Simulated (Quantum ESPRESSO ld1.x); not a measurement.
All-electron atom: Pa+ in [Rn] 5f2 6f2 (not the ground configuration). All-electron calculation, Dirac Kohn-Sham, LDA (Slater exchange, Perdew-Wang correlation), spin-unpolarised, spherical densities, point nucleus; open shells fill j = l - 1/2 first. Program: ld1.x of Quantum ESPRESSO 7.5.

Unscreened Slater integrals over Kohn-Sham orbitals (hartree). Large and small components are both included. Empty in this configuration: 6d3/2, 6d5/2, 6f7/2, 7s1/2.

integral             value
F0(6f7/2,6f7/2)    0.12987
F2(6f7/2,6f7/2)   0.070607
F4(6f7/2,6f7/2)   0.047184
F6(6f7/2,6f7/2)   0.034931
F0(6f7/2,6f5/2)    0.13043
F2(6f7/2,6f5/2)   0.070862
F4(6f7/2,6f5/2)   0.047319
G2(6f7/2,6f5/2)   0.070850
G4(6f7/2,6f5/2)   0.047315
G6(6f7/2,6f5/2)   0.035015
F0(6f7/2,6d5/2)    0.16206
F2(6f7/2,6d5/2)   0.042596
F4(6f7/2,6d5/2)   0.019482
G1(6f7/2,6d5/2)   0.020081
G3(6f7/2,6d5/2)   0.013433
G5(6f7/2,6d5/2)  0.0098625
F0(6f7/2,7s1/2)    0.15847
G3(6f7/2,7s1/2)   0.029336
F0(6f7/2,6d3/2)    0.16251
F2(6f7/2,6d3/2)   0.040618
G3(6f7/2,6d3/2)   0.011738
G5(6f7/2,6d3/2)  0.0086858
F0(6f5/2,6f5/2)    0.13099
F2(6f5/2,6f5/2)   0.071138
F4(6f5/2,6f5/2)   0.047473
F0(6f5/2,6d5/2)    0.16342
F2(6f5/2,6d5/2)   0.043712
F4(6f5/2,6d5/2)   0.020243
G1(6f5/2,6d5/2)   0.021848
G3(6f5/2,6d5/2)   0.014406
G5(6f5/2,6d5/2)   0.010518
F0(6f5/2,7s1/2)    0.15977
G3(6f5/2,7s1/2)   0.030759
F0(6f5/2,6d3/2)    0.16388
F2(6f5/2,6d3/2)   0.041687
G1(6f5/2,6d3/2)   0.018796
G3(6f5/2,6d3/2)   0.012624
F0(6d5/2,6d5/2)    0.32952
F2(6d5/2,6d5/2)    0.17694
F4(6d5/2,6d5/2)    0.11876
F0(6d5/2,7s1/2)    0.28255
G2(6d5/2,7s1/2)    0.10603
F0(6d5/2,6d3/2)    0.33538
F2(6d5/2,6d3/2)    0.17987
G2(6d5/2,6d3/2)    0.17953
G4(6d5/2,6d3/2)    0.12054
F0(7s1/2,7s1/2)    0.25641
F0(7s1/2,6d3/2)    0.28567
G2(7s1/2,6d3/2)   0.099615
F0(6d3/2,6d3/2)    0.34167
F2(6d3/2,6d3/2)    0.18347

The calculation behind this took 2.2 s on one thread (processor not recorded).
